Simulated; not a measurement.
The numbers below are computed, except where a source is named.
Question: Coulomb parameter of the 4f shell of the holmium ion Ho+ in the model configuration [Xe] 4f10 5d1 6s1, as a second difference U = [E(n + 0.25) + E(n - 0.25) - 2 E(n)] / (0.25)^2 with all orbitals relaxed. "Bare": the charge of the atom changes with n. "Screened": the 5d shell takes up the change at fixed total charge, which measures U(4f,4f) + U(5d,5d) - 2 U(4f,5d). Code: a radial shooting solver on a logarithmic mesh with Libxc functionals. Model: Dirac Kohn-Sham, PBE, spin-unpolarised, spherical densities, finite nucleus; open shells are shared between the two j in proportion to 2j + 1; Fermi nuclear charge, rms radius 5.2022 fm. Estimate both.

Answer: U(bare) = 15.854 eV, U(screened by 5d) = 5.228 eV, against the Slater integral F0(4f,4f) = 31.844 eV with frozen orbitals.

Time and hardware: 5 timed runs behind this took 0.19 to 0.21 s of wall time each (median 0.2 s), on one thread (processor not recorded).
